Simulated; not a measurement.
All values below come from r2SCAN-D4/def2-SVP. No frequencies were computed at this level; a stability line speaks of the orbitals, not of the geometry.

Input:
```yaml
crystal:
  periodic: [false, false, false]
  atoms:
    - { symbol: Cd, position_ang: [-0.924462, 0.78881, 0.65133] }
    - { symbol: O, position_ang: [-0.181072, -1.024908, 1.157338] }
    - { symbol: C, position_ang: [-0.44232, -1.891713, 2.215129] }
    - { symbol: H, position_ang: [-0.225219, -1.437977, 3.194969] }
    - { symbol: H, position_ang: [0.209944, -2.769031, 2.103814] }
    - { symbol: H, position_ang: [-1.483914, -2.249331, 2.21712] }
    - { symbol: C, position_ang: [-0.1946, 1.735037, -1.152105] }
    - { symbol: H, position_ang: [-0.114981, 2.815401, -1.090007] }
    - { symbol: H, position_ang: [-0.839082, 1.458514, -1.984423] }
    - { symbol: H, position_ang: [0.791208, 1.288544, -1.282338] }
basis:
  gaussian: { orbitals: def2-svp }
hamiltonian:
  xc: r2scan
  dispersion: d4
relax:
  max_steps: 150
```

Output:

```
WARN dft: RAYON_NUM_THREADS=2 ignored (pool sized by the plan → 2); use --threads N
Functional definition: r2SCAN
1115 factors; their error is unknown
mean field evaluation 1: about -8762.3639 eV, gradient 7.8e1 eV
mean field evaluation 2: about -8632.2014 eV, gradient 2.1e2 eV
mean field evaluation 4: about -8777.1262 eV, gradient 1.4e1 eV
mean field evaluation 8: about -8777.6621 eV, gradient 2.0e-1 eV
mean field evaluation 16: about -8777.6296 eV, gradient 1.0e-3 eV
mean field -8777.62957159 eV, -322.5719370648 hartree, gradient 2.4e-5 eV, S^2 0.000000; 0 other end points of the search recorded, 0 dependent functions left out
reference -8777.62958541 eV, -322.5719375727 hartree; 23, 23 occupied and 80, 80 virtual orbitals, 1115 factors
relax step   1: F+E_penalty+E_count = -8777.66767076 eV  Δ(F+E_penalty+E_count) = +0.000e0 eV  max|allowed force component| = 8.415e-1 eV/Å  Δτ_max = 0.0000 Å  (29 SCF iters, accepted)
these checks for a lower state are left out or cut short: starts, cluster_reference, orbital_swaps, neighbouring_geometries, increment
1115 factors; their error is unknown
mean field -8777.86996472 eV, -322.5807713495 hartree, gradient 2.4e-5 eV, S^2 0.000000; 0 other end points of the search recorded, 0 dependent functions left out
reference -8777.86997870 eV, -322.5807718633 hartree; 23, 23 occupied and 80, 80 virtual orbitals, 1115 factors
relax step   2: F+E_penalty+E_count = -8777.90748804 eV  Δ(F+E_penalty+E_count) = -2.398e-1 eV  max|allowed force component| = 5.454e-1 eV/Å  Δτ_max = 0.1944 Å  (31 SCF iters, accepted)
these checks for a lower state are left out or cut short: starts, cluster_reference, orbital_swaps, neighbouring_geometries, increment
1115 factors; their error is unknown
mean field evaluation 32: about -8778.0386 eV, gradient 8.9e-6 eV
mean field -8778.03863565 eV, -322.5869698918 hartree, gradient 8.8e-6 eV, S^2 0.000000; 0 other end points of the search recorded, 0 dependent functions left out
reference -8778.03864971 eV, -322.5869704087 hartree; 23, 23 occupied and 80, 80 virtual orbitals, 1115 factors
relax step   3: F+E_penalty+E_count = -8778.07581251 eV  Δ(F+E_penalty+E_count) = -1.683e-1 eV  max|allowed force component| = 3.699e-1 eV/Å  Δτ_max = 0.1948 Å  (31 SCF iters, accepted)
these checks for a lower state are left out or cut short: starts, cluster_reference, orbital_swaps, neighbouring_geometries, increment
1115 factors; their error is unknown
mean field -8778.16941337 eV, -322.5917758844 hartree, gradient 1.1e-5 eV, S^2 0.000000; 0 other end points of the search recorded, 0 dependent functions left out
reference -8778.16942736 eV, -322.5917763985 hartree; 23, 23 occupied and 80, 80 virtual orbitals, 1115 factors
relax step   4: F+E_penalty+E_count = -8778.20635566 eV  Δ(F+E_penalty+E_count) = -1.305e-1 eV  max|allowed force component| = 5.349e-1 eV/Å  Δτ_max = 0.1985 Å  (30 SCF iters, accepted)
these checks for a lower state are left out or cut short: starts, cluster_reference, orbital_swaps, neighbouring_geometries, increment
1115 factors; their error is unknown
mean field -8778.26867341 eV, -322.5954236235 hartree, gradient 2.6e-5 eV, S^2 0.000000; 0 other end points of the search recorded, 0 dependent functions left out
reference -8778.26868736 eV, -322.5954241364 hartree; 23, 23 occupied and 80, 80 virtual orbitals, 1115 factors
relax step   5: F+E_penalty+E_count = -8778.30540828 eV  Δ(F+E_penalty+E_count) = -9.905e-2 eV  max|allowed force component| = 4.498e-1 eV/Å  Δτ_max = 0.2000 Å  (30 SCF iters, accepted)
these checks for a lower state are left out or cut short: starts, cluster_reference, orbital_swaps, neighbouring_geometries, increment
1115 factors; their error is unknown
mean field -8778.32899651 eV, -322.5976404567 hartree, gradient 9.3e-6 eV, S^2 0.000000; 0 other end points of the search recorded, 0 dependent functions left out
reference -8778.32901060 eV, -322.5976409746 hartree; 23, 23 occupied and 80, 80 virtual orbitals, 1115 factors
relax step   6: F+E_penalty+E_count = -8778.36558338 eV  Δ(F+E_penalty+E_count) = -6.018e-2 eV  max|allowed force component| = 2.325e-1 eV/Å  Δτ_max = 0.2000 Å  (30 SCF iters, accepted)
these checks for a lower state are left out or cut short: starts, cluster_reference, orbital_swaps, neighbouring_geometries, increment
1115 factors; their error is unknown
mean field -8778.36830306 eV, -322.5990849458 hartree, gradient 1.4e-5 eV, S^2 0.000000; 0 other end points of the search recorded, 0 dependent functions left out
reference -8778.36831719 eV, -322.5990854650 hartree; 23, 23 occupied and 80, 80 virtual orbitals, 1115 factors
relax step   7: F+E_penalty+E_count = -8778.40512886 eV  Δ(F+E_penalty+E_count) = -3.955e-2 eV  max|allowed force component| = 1.724e-1 eV/Å  Δτ_max = 0.1532 Å  (30 SCF iters, accepted)
these checks for a lower state are left out or cut short: starts, cluster_reference, orbital_swaps, neighbouring_geometries, increment
1115 factors; their error is unknown
mean field evaluation 64: about -8778.3787 eV, gradient 2.3e-1 eV
mean field -8778.37888213 eV, -322.5994737192 hartree, gradient 2.6e-5 eV, S^2 0.000000; 0 other end points of the search recorded, 0 dependent functions left out
reference -8778.37889629 eV, -322.5994742398 hartree; 23, 23 occupied and 80, 80 virtual orbitals, 1115 factors
relax step   8: F+E_penalty+E_count = -8778.41604101 eV  Δ(F+E_penalty+E_count) = -1.091e-2 eV  max|allowed force component| = 3.037e-1 eV/Å  Δτ_max = 0.1630 Å  (29 SCF iters, accepted)
these checks for a lower state are left out or cut short: starts, cluster_reference, orbital_swaps, neighbouring_geometries, increment
1115 factors; their error is unknown
mean field -8778.38748002 eV, -322.5997896860 hartree, gradient 8.7e-6 eV, S^2 0.000000; 0 other end points of the search recorded, 0 dependent functions left out
reference -8778.38749422 eV, -322.5997902077 hartree; 23, 23 occupied and 80, 80 virtual orbitals, 1115 factors
relax step   9: F+E_penalty+E_count = -8778.42480615 eV  Δ(F+E_penalty+E_count) = -8.765e-3 eV  max|allowed force component| = 1.489e-1 eV/Å  Δτ_max = 0.0561 Å  (30 SCF iters, accepted)
these checks for a lower state are left out or cut short: starts, cluster_reference, orbital_swaps, neighbouring_geometries, increment
1115 factors; their error is unknown
mean field -8778.38896328 eV, -322.5998441947 hartree, gradient 2.2e-5 eV, S^2 0.000000; 0 other end points of the search recorded, 0 dependent functions left out
reference -8778.38897746 eV, -322.5998447158 hartree; 23, 23 occupied and 80, 80 virtual orbitals, 1115 factors
relax step  10: F+E_penalty+E_count = -8778.42625629 eV  Δ(F+E_penalty+E_count) = -1.450e-3 eV  max|allowed force component| = 2.440e-2 eV/Å  Δτ_max = 0.0146 Å  (30 SCF iters, accepted)
these checks for a lower state are left out or cut short: starts, cluster_reference, orbital_swaps, neighbouring_geometries, increment
1115 factors; their error is unknown
mean field -8778.38903557 eV, -322.5998468513 hartree, gradient 2.1e-5 eV, S^2 0.000000; 0 other end points of the search recorded, 0 dependent functions left out
reference -8778.38904974 eV, -322.5998473722 hartree; 23, 23 occupied and 80, 80 virtual orbitals, 1115 factors
relax step  11: F+E_penalty+E_count = -8778.42632993 eV  Δ(F+E_penalty+E_count) = -7.364e-5 eV  max|allowed force component| = 1.862e-2 eV/Å  Δτ_max = 0.0136 Å  (31 SCF iters, accepted)
these checks for a lower state are left out or cut short: starts, cluster_reference, orbital_swaps, neighbouring_geometries, increment
1115 factors; their error is unknown
mean field -8778.38905569 eV, -322.5998475907 hartree, gradient 1.3e-5 eV, S^2 0.000000; 0 other end points of the search recorded, 0 dependent functions left out
reference -8778.38906986 eV, -322.5998481116 hartree; 23, 23 occupied and 80, 80 virtual orbitals, 1115 factors
relax step  12: F+E_penalty+E_count = -8778.42634805 eV  Δ(F+E_penalty+E_count) = -1.812e-5 eV  max|allowed force component| = 8.434e-3 eV/Å  Δτ_max = 0.0044 Å  (24 SCF iters, accepted)
1115 factors; their error is unknown
mean field evaluation 96: about -8778.4195 eV, gradient 1.6e-1 eV
mean field -8778.38905569 eV, -322.5998475907 hartree, gradient 1.6e-5 eV, S^2 0.000000; 1 other end points of the search recorded, 0 dependent functions left out
reference -8778.38906986 eV, -322.5998481116 hartree; 23, 23 occupied and 80, 80 virtual orbitals, 1115 factors
Total energy: -8778.42636223 eV, -322.6012185807 hartree
Atom 0 at    -0.066009     0.098939     0.058853 Å, force    -0.000243    -0.001077     0.001545 eV/Å
Atom 1 at     0.195337    -1.547985     1.120440 Å, force     0.002735    -0.001219     0.001119 eV/Å
Atom 2 at    -0.500099    -1.876277     2.283991 Å, force    -0.008434     0.006195    -0.005236 eV/Å
Atom 3 at    -0.363328    -1.147389     3.113259 Å, force     0.001429    -0.001048     0.001265 eV/Å
Atom 4 at    -0.136954    -2.851352     2.665219 Å, force     0.002896    -0.002138    -0.000223 eV/Å
Atom 5 at    -1.597175    -1.988886     2.136984 Å, force     0.001618    -0.000601     0.002139 eV/Å
Atom 6 at    -0.214460     1.777759    -1.170512 Å, force    -0.000244    -0.000591    -0.001026 eV/Å
Atom 7 at    -0.400641     2.674825    -0.561822 Å, force    -0.000170     0.000109     0.000357 eV/Å
Atom 8 at    -1.042575     1.654557    -1.883920 Å, force     0.000259     0.000243    -0.000015 eV/Å
Atom 9 at     0.721408     1.919155    -1.731665 Å, force     0.000155     0.000127     0.000076 eV/Å
Dipole moment:    -0.156777     0.358923    -0.104015 e Å
```

Cost: about 60 core-seconds (a rough figure).
